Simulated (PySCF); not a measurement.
## Zero-point energy and free energy from harmonic frequencies

System: lithium hydride (HLi), singlet, at the geometry optimised at the base level. Level: PySCF with HF/STO-3G, frequencies. Sums are taken with unrounded values, so a last digit can differ.

Electronic energy -7.863382 Eh; harmonic frequencies (cm⁻¹, unscaled): 1868. At 298.15 K and 1 atm the ideal-gas enthalpy is -7.855821 Eh and the entropy 40.53 cal/(mol K).

Problem. Work out the zero-point energy, the thermal part of the enthalpy and the Gibbs energy.

Solution. The frequencies add up to 1868 cm⁻¹; half of that over 219474.6 cm⁻¹/Eh is 0.00426 Eh = 2.67 kcal/mol (the program: 2.67). H - E - ZPE = 2.07 kcal/mol comes from translation, rotation, pV and thermally filled vibrations (RT = 0.592 kcal/mol). TS = 298.15 × 40.53/1000 = 12.08 kcal/mol = 0.01926 Eh, so G = H - TS = -7.87508 Eh.
